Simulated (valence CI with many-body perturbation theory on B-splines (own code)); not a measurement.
At51+: one-electron terms

Calculated by valence CI with perturbative core correlation (CI+MBPT): six valence electrons over a frozen Dirac-Fock core [Ar] 3d10, a basis of 9 s, 9 p, 8 d, 6 f, 3 g, 1 h functions for each j, with the one-electron correlation potential Σ1 (screened to all orders), the two-electron term Σ2, the three-electron term Σ3, Breit, model QED; selected single and double excitations, second order for the rest, scaled by the run's own slope (own B-spline code, finite nucleus).

The last digits are not significant, and no measured levels were compared; by estimate large intervals hold to a few tenths of a per cent, small ones and those within an open d or f shell to about a per cent. Among the levels kept, up to 630 cm⁻¹ of a level comes from second order outside the variational space, and about a tenth of that is noise between levels of different J, which matters for small intervals.

These are the spectroscopic orbitals of the CI (the correlating ones are not listed), shaped by the core and the other valence electrons. h is the expectation value of the core's Dirac-Fock operator, without the valence repulsion; Σ1 is computed up to l = 3 at one energy for each symmetry, that of its lowest orbital but kept below the first core excitation, so for empty shells it is not the orbital's own correlation shift; Breit and QED include the response of the core, and the two lowest orbitals of each symmetry also the frequency dependence of Breit exchange, which makes a step in that column.

| Orbital | h (hartree) | Σ1 (cm⁻¹) | Breit (cm⁻¹) | QED (cm⁻¹) | ⟨r⟩ (bohr) |
| --- | --- | --- | --- | --- | --- |
| 4s1/2 | -134.23 | -15540 | 25371 | 19323 | 0.3270 |
| 5s1/2 | -80.73 | -5639 | 11302 | 8843 | 0.5490 |
| 6s1/2 | -53.884 | -2736 | 5873 | 4708 | 0.8307 |
| 7s1/2 | -38.515 | -1561 | 3487 | 2813 | 1.169 |
| 4p1/2 | -129.56 | -16773 | 39584 | 1746 | 0.3225 |
| 5p1/2 | -78.431 | -6141 | 17859 | 815 | 0.5498 |
| 6p1/2 | -52.602 | -3022 | 9401 | 442 | 0.8357 |
| 7p1/2 | -37.73 | -1737 | 5629 | 267 | 1.179 |
| 4p3/2 | -121.72 | -13652 | 21693 | 3029 | 0.3452 |
| 5p3/2 | -74.713 | -5348 | 9971 | 1422 | 0.5789 |
| 6p3/2 | -50.55 | -2712 | 5972 | 778 | 0.8710 |
| 7p3/2 | -36.478 | -1585 | 3610 | 473 | 1.220 |
| 4d3/2 | -114.76 | -16099 | 17797 | -780 | 0.3313 |
| 5d3/2 | -71.337 | -6095 | 8242 | -335 | 0.5739 |
| 6d3/2 | -48.673 | -3095 | 4519 | -178 | 0.8729 |
| 4d5/2 | -113.1 | -14881 | 11334 | 40.4 | 0.3375 |
| 5d5/2 | -70.527 | -5648 | 5064 | 47.5 | 0.5814 |
| 6d5/2 | -48.217 | -2871 | 2794 | 34.1 | 0.8819 |
| 4f5/2 | -105.78 | -15424 | 7790 | -601 | 0.3040 |
| 5f5/2 | -67.23 | -4941 | 3282 | -279 | 0.5579 |
| 4f7/2 | -105.3 | -14524 | 3515 | -264 | 0.3066 |
| 5f7/2 | -66.963 | -4671 | 1523 | -112 | 0.5609 |
| 5g7/2 | -65.155 |  | 360 | -68.9 | 0.5099 |
| 5g9/2 | -65.041 |  | 27.3 | 4.9 | 0.5113 |

Among the shells of the start configuration 4s2 4p4, Σ1 is largest in size for 4p1/2, where it is 0.059 % of h.

Lowest root of each symmetry, sizes in configuration state functions:

| J | Parity | Roots | Reference | Variational | Second order | Change by selected CI (cm⁻¹) | Change by second order (cm⁻¹) |
| --- | --- | --- | --- | --- | --- | --- | --- |
| 0 | even | 4 | 19 | 32802 | 740581 | -29038 | -16 |
| 1 | even | 3 | 37 | 60000 | 2679819 | -21244 | -69 |
| 2 | even | 5 | 56 | 60000 | 4338428 | -21714 | -100 |
| 3 | even | 3 | 45 | 58848 | 6337712 | -47176 | -394 |
| 4 | even | 2 | 35 | 59965 | 4184261 | -47766 | -257 |
| 5 | even | 1 | 15 | 43714 | 3676993 | -49580 | -132 |
| 0 | odd | 4 | 18 | 39274 | 766717 | -42674 | -31 |
| 1 | odd | 9 | 47 | 58865 | 2555474 | -42989 | -215 |
| 2 | odd | 10 | 62 | 55276 | 4018433 | -42201 | -515 |
| 3 | odd | 8 | 65 | 53998 | 4385975 | -43524 | -487 |
| 4 | odd | 5 | 56 | 52813 | 4083196 | -43590 | -317 |
| 5 | odd | 1 | 39 | 44159 | 2571186 | -47974 | -119 |

Timing: the run behind this took 16 min of wall time on one thread of Intel Xeon at 2.3 GHz. The host was shared with other jobs.
